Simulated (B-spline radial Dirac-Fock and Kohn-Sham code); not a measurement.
## Auger decay of the M5 hole in Th⁴⁺

System: Th⁴⁺ in the configuration 1s2 2s2 2p6 3s2 3p6 3d10 4s2 4p6 4d10 4f14 5s2 5p6 5d10 6s2 6p6, inside a Watson sphere of charge -4 and radius 2.4 Å (a model of the Madelung potential; inside it an electron's potential energy is raised by 24.0 eV).

Level of theory: one-electron (LDA, Dirac) transition rates at Dirac-Fock energies; a radial atomic solver. Kinetic energies are configuration averages from the vacuum level; the two-hole energies are estimated from single-hole states.

```
transition  kinetic energy (eV)  width (meV)  share (%)
   M5-N1N5               1256.8          111        3.3
   M5-N2N5               1414.1          113        3.4
   M5-N3N5               1622.6          165        4.9
   M5-N4N5               1873.9          237        7.1
   M5-N5N5               1912.5          262        7.9
   M5-N4N7               2219.1          141        4.2
   M5-N5N6               2248.0          218        6.6
   M5-N5N7               2259.7          354       10.6
   M5-N6N7               2592.7          610       18.3
   M5-N7N7               2603.0          417       12.5
```

The listed channels hold 79 % of the non-radiative rate. Summed by principal shells, of 3.33 eV in all: MNN 85.4 %, MNO 13.0 %, MNP 0.8 %, MOO 0.7 %.

Values without a named source are computed, but for edge energies of neutral atoms, which are taken from tables.
